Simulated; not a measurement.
Consider the formal loss of a carbene: `BN=CC` → `BN=C` + `[CH2]` (triplet).

Isolated molecules relaxed with PBE0-D4/def2-TZVP; ΔE leaves out vibrations. CCSD(T)/CBS adds triple-zeta CCSD(T) − MP2 to the extrapolated MP2 energy (def2 sets, frozen cores). This one scheme is used for every species. Functionals use def2-TZVPP. B3LYP here is the variant with VWN-RPA as its local correlation; programs differ in this. HSE06 is defined as in plane-wave codes. Triplets are unrestricted, without spin–orbit coupling.

(1) Is it downhill or uphill in electronic energy at CCSD(T)/CBS, and by how much? (An estimate is asked.)

(2) What do these levels give: LDA (SPW92), r2SCANh-D4, CAM-B3LYP-D4, B3LYP, HSE06, BHLYP, LC-ωPBE, RPA@PBE/def2-TZVPP, SCS-MP2/def2-TZVPP, HF/def2-QZVPP, MP2/CBS(def2), CCSD/CBS(def2)? (An estimate is asked.)

Largest T1 diagnostic among the species: 0.016.

Results:

(1) The program gave: Uphill: ΔE = +4.77 eV.

(2) Computed: LDA (SPW92) 5.57, r2SCANh-D4 4.54, CAM-B3LYP-D4 4.76, B3LYP 4.62, HSE06 4.73, BHLYP 4.53, LC-ωPBE 4.68, RPA@PBE/def2-TZVPP 4.56, SCS-MP2/def2-TZVPP 4.79, HF/def2-QZVPP 3.27, MP2/CBS(def2) 4.92, CCSD/CBS(def2) 4.65 eV.

At CCSD(T), def2-SVP lies −0.18 eV from the extrapolated value and def2-TZVPP −0.12 eV. Leaving LDA and LC-ωPBE aside and taking each functional with its dispersion term where it has one, the values, not all of them listed here, spread over 0.36 eV, from r2SCAN0-D4 to ωB97X-V. LDA lies +0.77 eV from PBE without D4. From BLYP to BHLYP (50 % exact exchange), in def2-TZVPP and without D4, ΔE moves by −0.04 eV.

Wall-clock times of runs on species here (3 to 10 atoms): CCSD(T)/def2-SVP single point (3 runs), 0.46 to 2.5 s each; B3LYP-D4/def2-TZVPP single point (3 runs), 0.66 to 3.6 s each; CCSD(T)/def2-QZVPP single point, 5.5 s; PBE0-D4/def2-TZVP vibrational analysis (3 runs), 1.9 s to 1.7 min each. They ran on 2 threads of various AMD EPYC and Arm Neoverse processors. The hosts were shared, and the program was a development build.
